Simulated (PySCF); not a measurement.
Structure from 2D NMR

Compound of formula C$_{7}$H$_{8}$ClFSi. Correlations simulated from computed shifts and the bond graph:

HSQC (one-bond C–H):
```tsv
δH	δC
7.14	146.4
6.66	127.4
5.53	114.3
2.09	24.7
```

COSY cross peaks (H two or three bonds apart, from the bond graph; peaks can be absent where the dihedral angle is near 90°):
```tsv
δH	δH
7.14	6.66
7.14	2.09
5.53	4.64
```

HMBC (two and three bonds, from the bond graph):
```tsv
δH	δC
7.14	137.1, 127.4, 24.7
6.66	182.4, 160.6, 146.4, 137.1, 24.7
5.53	182.4, 160.6, 137.1
4.64	182.4, 160.6, 137.1, 114.3
2.09	146.4, 127.4
```

Carbons without hydrogens: δ 182.4, 160.6, 137.1.

Theory: coordinates at the GFN2-xTB level, PBE0/pcSseg-1 with gauge-including orbitals, in PySCF 2.14.0 with density-fitted response routines (one conformer, no solvent model, non-relativistic, equivalent nuclei averaged).

Chemical shifts δ = σref − σ; ¹H, ¹³C against TMS, all at this level.

Exchangeable hydrogens are left out of these lists.

Q: Assemble the structure.

A: SMILES [SiH2]1C(F)=C(/C=C/C)C(Cl)=C1.

Structure with atom numbers: `[CH3:1]/[CH:2]=[CH:3]/[C:4]1=[C:5]([F:6])[SiH2:7][CH:8]=[C:9]1[Cl:10]` (H(Xn): hydrogen on atom n).

- δC 182.4 is C5, a fully substituted alkene carbon.
- δC 160.6 is C9, a fully substituted alkene carbon.
- δC 146.4 is C2, an alkene CH (δH 7.14).
- δC 137.1 is C4, a fully substituted alkene carbon.
- δC 127.4 is C3, an alkene CH (δH 6.66).
- δC 114.3 is C8, an alkene CH (δH 5.53).
- δC 24.7 is C1, an allylic methyl carbon (δH 2.09).
- HMBC from δH 7.14 reaches the proton-free carbon C4.
- HMBC from δH 6.66 reaches the proton-free carbons C5, C9, C4.
- HMBC from δH 5.53 reaches the proton-free carbons C5, C9, C4.
- HMBC from δH 4.64 reaches the proton-free carbons C5, C9, C4.
- COSY links 7.14–6.66, 7.14–2.09, 5.53–4.64.

This is the structure that produced the data.

Carbons that carry Cl, above all several Cl atoms, come out too deshielded, partly because spin–orbit coupling is missing. Shifts are as computed. Against solution values, carbons near 30 ppm lie about +3 ppm off and those near 130 ppm about +5 ppm; carbons on Cl a further +6 ppm. Of 1309 compounds with measured shifts, 239 miss one by over three times the rms of a fit or turn the order of signals round; such compounds aren't used in these exercises.

The PBE0/pcSseg-1 NMR shielding run behind this (18 atoms in its input) took 2 min on one thread of Arm Neoverse N1, with a peak memory of 1.1 GiB. The host was shared, so the time is rough.
